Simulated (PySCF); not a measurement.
A structure optimised at B3LYP-D3(BJ)/def2-SVP, used in a PySCF frequency run:

```xyz
5

F     -0.6560    -1.9366     0.0000
Ge    -0.4065    -0.2271     0.0000
Cl    -1.3394     0.5535     1.7566
Cl    -1.3394     0.5535    -1.7566
Br     1.8415     0.1679     0.0000
```

### Question
Write its SMILES, formula and point group.

### Answer
[F][Ge]([Cl])([Cl])[Br], BrCl2FGe, Cs

### Question
What are its rotational constants (standard atomic weights)?

### Answer
1.5906, 0.97773, 0.79371 GHz
